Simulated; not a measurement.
Results of a calculation; reference values are marked as such.
The neptunium ion Np57+, 36 electrons, occupied as [Kr].

Level of theory: scalar-relativistic Kohn-Sham, PBE, spin-polarised, spherical densities, finite nucleus; Fermi nuclear charge, rms radius 5.7436 fm (a radial shooting solver on a logarithmic mesh with Libxc functionals).

Energy parts (Ry):
part                        energy
total                  -52360.1937
kinetic                 62658.9282
electron-nucleus      -123612.0229
Hartree                  9292.5998
exchange-correlation     -699.6987

Orbitals (lengths in bohr, moments of r in powers of bohr; r(max) is where P^2 peaks; r(90%) holds 90 % of the orbital's charge):
orbital  occ.  eigenvalue (Ry)       <r^4>  r(90%)    r(max)      <r>
1s          2        -8986.306   1.851e-07  0.0249  0.007973  0.01344
2s          2        -1880.057  0.00002506  0.0880   0.04750  0.05635
2p          6        -1598.149  0.00002298  0.0861   0.04069  0.05262
3s          2        -644.0164   0.0008321   0.210    0.1336   0.1436
3p          6        -565.1602   0.0009742   0.220    0.1362   0.1472
3d         10        -500.2016   0.0007270   0.205    0.1110   0.1333
4s          2        -306.5904     0.01185   0.405    0.2831   0.2866
4p          6        -277.3707     0.01454   0.428    0.2971   0.2999

The highest occupied level is 4p at -3773.8 eV. The electron density at the nucleus is 7.472e+06 e/bohr^3 (large components only). The density falls to 0.001 e/bohr^3 at r = 0.79 bohr. For comparison, the ionisation energy in NIST's Atomic Spectra Database is 3718 eV (theoretical). In exact Kohn-Sham theory the highest level is minus the ionisation energy; the functional's error, spin-orbit coupling or QED terms that a run lacks, the filling of open shells and the uncertainty of a tabulated value can all part the two. Summed over all electrons, <r^2> = 1.229 bohr^2, which gives a Langevin (diamagnetic) susceptibility term of -0.973 x 10^-6 cm^3/mol.

Beside tabulated values, note that scalar-relativistic runs lack spin-orbit coupling.

Timing: the calculation behind this took 0.15 s (wall time) on one thread (processor not recorded).
